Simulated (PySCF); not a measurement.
# ThO: from constants to spectrum

RHF-CCSD(T) constants of ThO, singlet, about 0.3 electrons in the 5f shell (Mulliken) (basis Th ANO-RCC-VDZP, O ANO-RCC-VDZP; spin-free X2C with a Gaussian nucleus; PySCF 2.14; masses 232.0380 and 15.9949 u):

* ωe: 866.6 cm⁻¹
* ωexe: 2.43 cm⁻¹
* Be: 0.31713 cm⁻¹
* αe: 0.00131 cm⁻¹
* D (centrifugal): 1.7e-07 cm⁻¹
* De to Th (6d2 7s2) + O: 8.50 eV

(1) Give the vibrational terms G(v) and spacings up to v = 6.

(2) How well does the Morse estimate ωe²/(4ωexe) reproduce De, and what is D0?

Correlated steps freeze 35 core orbitals. Correlated levels converge slowly with the basis: in double zeta they bind strong bonds too weakly, by up to about 1 eV, and carry superposition errors of some tenths. Spin–orbit coupling is left out, which matters for elements this heavy, above all for dissociation energies. Where the molecule has an RHF reference, its open-shell atoms are computed with UHF.

## Answers

(1) G(v) = ωe(v+½) − ωexe(v+½)².

| v | G(v) (cm⁻¹) | G(v) − G(v−1) | Bv (cm⁻¹) |
| --- | --- | --- | --- |
| 0 | 432.7 |  | 0.3165 |
| 1 | 1294.4 | 861.7 | 0.3152 |
| 2 | 2151.3 | 856.9 | 0.3139 |
| 3 | 3003.3 | 852.0 | 0.3125 |
| 4 | 3850.5 | 847.2 | 0.3112 |
| 5 | 4692.8 | 842.3 | 0.3099 |
| 6 | 5530.2 | 837.4 | 0.3086 |

(2) It gives 9.58 eV, 113 % of the computed De. D0 = De − G(0) = 8.50 − 0.05 = 8.45 eV.
